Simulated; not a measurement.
All-electron atom: Ac25+ in [Kr] 4d10 4f14 5s2 5p2.

All-electron calculation, Dirac Kohn-Sham, PBE, spin-unpolarised, spherical densities, point nucleus; open shells are shared between the two j in proportion to 2j + 1. Program: a radial shooting solver on a logarithmic mesh with Libxc functionals.

Energy parts (Ry):
total: -51063.2134
kinetic: 61677.9868
electron-nucleus: -127980.3048
Hartree: 16091.7920
exchange-correlation: -852.6874

Orbitals (lengths in bohr, moments of r in powers of bohr):
\begin{tabular}{lrrrr}
orbital & occ. & eigenvalue (Ry) & <r> & <r^2> \\ \hline
1s1/2 & 2 & -7904.280 & 0.01431 & 0.0002867 \\
2s1/2 & 2 & -1495.980 & 0.05939 & 0.004248 \\
2p1/2 & 2 & -1442.534 & 0.04831 & 0.002948 \\
2p3/2 & 4 & -1203.403 & 0.05813 & 0.004117 \\
3s1/2 & 2 & -407.1698 & 0.1544 & 0.02743 \\
3p1/2 & 2 & -382.9963 & 0.1453 & 0.02473 \\
3p3/2 & 4 & -328.2594 & 0.1630 & 0.03088 \\
3d3/2 & 4 & -289.7196 & 0.1408 & 0.02325 \\
3d5/2 & 6 & -278.4101 & 0.1460 & 0.02490 \\
4s1/2 & 2 & -134.4092 & 0.3355 & 0.1271 \\
4p1/2 & 2 & -123.6127 & 0.3342 & 0.1271 \\
4p3/2 & 4 & -109.3799 & 0.3687 & 0.1543 \\
4d3/2 & 4 & -92.07631 & 0.3656 & 0.1537 \\
4d5/2 & 6 & -89.40256 & 0.3758 & 0.1622 \\
4f5/2 & 6 & -66.70891 & 0.3637 & 0.1541 \\
4f7/2 & 8 & -66.01441 & 0.3686 & 0.1580 \\
5s1/2 & 2 & -60.02333 & 0.6624 & 0.4886 \\
5p1/2 & 0.666667 & -55.58641 & 0.6799 & 0.5164 \\
5p3/2 & 1.33333 & -51.43400 & 0.7331 & 0.5998 \\
\end{tabular}

The highest occupied level is 5p3/2 at -699.80 eV. For comparison, the ionisation energy in NIST's Atomic Spectra Database is 780 eV (theoretical). In exact Kohn-Sham theory the highest level is minus the ionisation energy, but local and semilocal functionals leave it too shallow, through self-interaction and a potential that decays too fast; potentials with the right tail come closer. Summed over all electrons, <r^2> = 7.525 bohr^2, which gives a Langevin (diamagnetic) susceptibility term of -5.96 x 10^-6 cm^3/mol. The density falls to 0.001 e/bohr^3 at r = 1.53 bohr.

Beside tabulated values, note that spin-unpolarised runs miss the spin-polarisation part of the exchange energy of open shells.

Time and hardware: the run behind this took 0.18 s (wall time) on one thread (processor not recorded).
